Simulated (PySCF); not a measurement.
**A series of derivatives of C=CC(C)=NC[SiH3]**

Parent skeleton `[CH2:1]=[CH:2][C:3]([CH3:4])=[N:5][CH2:6][SiH3:7]`; one hydrogen on atom 6 is replaced by X. Hydrogens on one atom are averaged.

PySCF calculation with GFN2-xTB geometry and shielding tensors at PBE0/pcSseg-1 (GIAO); gas phase, rapidly exchanging positions averaged, one conformer, non-relativistic Hamiltonian.

Referencing at the same level of theory: $^{13}$C (186.93 ppm) and $^{29}$Si (349.16 ppm) and $^{1}$H (31.72 ppm) against TMS; NH3 for $^{15}$N (267.73 ppm).

Parent (X = H): C1 127.6, C2 130.5, C3 165.1, C4 27.1, N5 377.4, C6 39.2, Si7 -74.3, H(C1) 5.80, H(C2) 6.89 ppm. Effects are Δδ = δ(X) − δ(H), positive for deshielding.

Question: Give Δδ (ppm) for X = CH=NMe, ethynyl, CH2CN, OSiH3, OCH3, CH2OH, CHF2, C2H5, CH2SiH3.

Answer: 
```csv
X,SMILES,C1,C2,C3,C4,N5,C6,Si7,H(C1),H(C2)
CH=NMe,C=C/C(C)=N\[C@H]([SiH3])/C=N\C,+2.4,+1.3,-2.0,+0.3,-5.8,+13.4,-3.6,+0.13,-0.02
ethynyl,C#C[C@H]([SiH3])/N=C(/C)C=C,+1.9,+0.2,-1.2,+0.2,-3.9,+2.0,+12.7,+0.11,-0.12
CH2CN,C=C/C(C)=N/[C@@H]([SiH3])CC#N,-1.7,+21.7,+2.4,-14.6,+11.1,+11.7,+6.2,+0.02,-0.23
OSiH3,C=C/C(C)=N/[C@H]([SiH3])O[SiH3],-3.4,+22.6,-0.7,-9.9,+0.2,+45.6,+11.5,-0.05,-0.14
OCH3,C=C/C(C)=N\[C@@H]([SiH3])OC,+0.4,+10.0,-3.2,-0.1,-11.4,+52.9,+8.7,-0.01,+1.01
CH2OH,C=C/C(C)=N\[C@H]([SiH3])CO,+2.4,+2.3,+3.5,+0.5,-3.4,+15.3,+0.5,+0.15,+0.08
CHF2,C=C/C(C)=N\[C@@H]([SiH3])C(F)F,+3.2,+2.4,+0.9,-0.1,-13.5,+18.5,+4.9,+0.18,-0.07
C2H5,C=C/C(C)=N\[C@@H]([SiH3])CC,+0.7,+1.6,-0.3,+0.4,+9.1,+13.4,+8.4,+0.06,+0.04
CH2SiH3,C=C/C(C)=N/[C@@H]([SiH3])C[SiH3],+0.4,+12.1,-2.1,-8.2,-9.4,+9.8,+5.9,+0.44,-0.56
```

Question: Which position responds most, and to which substituents?

Answer: C6: from +2.0 ppm with ethynyl to +52.9 ppm with OCH3.

Experimental scales use liquid or dissolved standards, which lie at an offset from isolated NH3 (liquid NH3: subtract about 20 ppm). Unscaled 15N shifts of sp2 nitrogen come out 20 to 40 ppm too high even then.

Timing: 10 timed runs behind this (PBE0/pcSseg-1 NMR shielding; inputs of 18 to 24 atoms) took 32 s to 2 min of wall time each (median 75 s), on one thread of Arm Neoverse N1 or Arm Neoverse V2. The hosts were shared, so the times are rough.
